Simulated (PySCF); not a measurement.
A parent and its derivatives

The calculation used TDDFT wB97X-D/def2-SVPD, vertical, gas phase, core orbitals frozen in the response in PySCF 2.14.0, density-fitted response routines. Geometries: GFN2-xTB; one conformer of each isolated species. Triplets are in the Tamm–Dancoff approximation.

Parent: `Cc1cnncn1`, with lowest singlet excitation energy 3.29 eV, lowest triplet energy 2.61 eV, mean static polarisability 64.1 au, S1–T1 gap 0.68 eV. Its spectrum: 377 nm (f 0.005); 311 nm (f 0.000); 219 nm (f 0.000); 213 nm (f 0.099); 206 nm (f 0.000).

Shifts from the parent:

| change | SMILES | Δ S1 (eV) | Δ T1 (eV) | Δ α (au) | Δ S1−T1 (eV) |
| --- | --- | --- | --- | --- | --- |
| H replaced by ethynyl | C#Cc1nncnc1C | -0.13 | -0.09 | +24.9 | -0.04 |
| H replaced by F | Cc1ncnnc1F | +0.15 | +0.19 | +1.1 | -0.05 |
| CH3 replaced by vinyl | C=Cc1cnncn1 | -0.27 | -0.20 | +15.4 | -0.06 |
| CH3 replaced by CF3 | FC(F)(F)c1cnncn1 | -0.23 | -0.24 | +1.4 | +0.01 |
| CH3 replaced by OCH3 | COc1cnncn1 | +0.28 | +0.30 | +5.5 | -0.02 |
| H replaced by CH3 | Cc1ncnnc1C | +0.04 | +0.06 | +12.6 | -0.02 |
| CH3 replaced by cPr | c1nncc(C2CC2)n1 | -0.03 | -0.01 | +22.0 | -0.02 |
| H replaced by vinyl | C=Cc1nncnc1C | -0.19 | -0.13 | +28.0 | -0.06 |

**Question.** Predict the same shifts for this change: CH3 replaced by SCH3 (`CSc1cnncn1`).

**Answer.** Δ lowest singlet excitation energy +0.09 eV, Δ lowest triplet energy +0.11 eV, Δ mean static polarisability +23.4 au, Δ S1–T1 gap -0.02 eV. Spectrum: 3.37 eV (f 0.004); 4.08 eV (f 0.000); 4.80 eV (f 0.154); 5.42 eV (f 0.170); 5.80 eV (f 0.000). S1 falls most with CH3 replaced by vinyl (-0.27 eV), and it rises most with CH3 replaced by OCH3 (+0.28 eV). S1 is simply the lowest singlet of each species and needn't be the same kind of state throughout. Over these 9 changes the shifts of S1 and of the HOMO–LUMO gap correlate with r = 0.95.

Run times: 10 timed runs behind this (TDDFT wB97X-D/def2-SVPD; inputs of 12 to 16 atoms) took 30 s to 2.3 min of wall time each (median 76 s), on one thread of various Arm Neoverse and Intel Xeon processors (where recorded). Some hosts were shared, so the times are rough.
